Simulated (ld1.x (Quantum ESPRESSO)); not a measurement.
Logarithmic derivatives: Mg (Z = 12), TM

| Item | Value |
| --- | --- |
| Element | Mg |
| Generator | ld1.x (Quantum ESPRESSO) 7.5 |
| Type | norm-conserving Troullier–Martins (Kleinman–Bylander form) |
| Functional | PBE |
| Relativity | non-relativistic |
| Frozen core | [He] |
| Valence charge | 10 |
| Reference configuration | 2s2 2p6 3s2 3p0 |
| Partial waves | 2p (bound): rc 0.68 bohr; 2s (bound): rc 1.10 bohr |
| Local potential | the s channel |
| Core correction | Bessel-smoothed model core, default radius (core density twice the valence density) |

Occupied shells without a wave of their own: 3s. They enter only through the test configuration that unscreens the potential, and ld1.x also counts them in the model core charge.

The phase is arctan(r·u′/u) with u = r·R(r), unwrapped; energies in Ry, scanned from -8 to 5 Ry. A pole is an energy at which the radial function vanishes at the test radius. The pseudo phase is shifted by a multiple of π to meet the all-electron one at the reference energy, and phase errors are pseudo minus all-electron; the curves can meet again beyond the range given. Levels narrower than the energy grid can be missing from the lists of poles.

| channel | radius (bohr) | reference energy (Ry) | poles, all-electron | poles, pseudo | unbroken range about the reference energy with phases within 0.05 rad | phase error 1 Ry above the reference energy (rad) |
| --- | --- | --- | --- | --- | --- | --- |
| s | 1.20 | -5.85 | -4.40 | -4.42 | below 1.8 | -0.002 |
| p | 1.20 | -3.43 | -2.10 | -2.12 | below 3.9 | -0.002 |

ld1.x takes every shell without a wave as core, so the model core holds the 3s electrons as well and exchange and correlation see them twice. This cancels in the reference configuration, but the file is broken for other ones, and its errors say nothing about a proper core correction.

Phases in the p channel:

```tsv
E (Ry)	all-electron	pseudo
-8.00	1.201	1.198
-7.76	1.190	1.187
-7.52	1.177	1.174
-7.28	1.163	1.159
-7.04	1.146	1.143
-6.80	1.127	1.124
-6.56	1.106	1.102
-6.32	1.080	1.076
-6.08	1.049	1.045
-5.84	1.012	1.007
-5.60	0.965	0.959
-5.36	0.904	0.898
-5.12	0.822	0.816
-4.88	0.709	0.702
-4.64	0.545	0.537
-4.40	0.303	0.295
-4.16	-0.040	-0.046
-3.92	-0.441	-0.444
-3.68	-0.796	-0.797
-3.44	-1.052	-1.052
-3.20	-1.225	-1.226
-2.96	-1.345	-1.346
-2.72	-1.431	-1.433
-2.48	-1.496	-1.498
-2.24	-1.547	-1.549
-2.00	-1.587	-1.591
-1.76	-1.622	-1.626
-1.52	-1.651	-1.655
-1.28	-1.676	-1.681
-1.04	-1.699	-1.705
-0.80	-1.720	-1.726
-0.56	-1.739	-1.746
-0.32	-1.757	-1.765
-0.08	-1.774	-1.782
0.16	-1.790	-1.800
0.40	-1.806	-1.817
0.64	-1.822	-1.833
0.88	-1.838	-1.850
1.12	-1.853	-1.867
1.36	-1.869	-1.885
1.60	-1.886	-1.903
1.84	-1.902	-1.921
2.08	-1.920	-1.940
2.32	-1.938	-1.961
2.56	-1.957	-1.983
2.80	-1.978	-2.006
3.04	-1.999	-2.031
3.28	-2.023	-2.058
3.52	-2.048	-2.088
3.76	-2.075	-2.120
4.00	-2.105	-2.156
4.24	-2.138	-2.196
4.48	-2.174	-2.241
4.72	-2.214	-2.291
4.96	-2.259	-2.348
```

Time and hardware: the run behind this needed 1 s of wall time on one thread (processor not recorded).
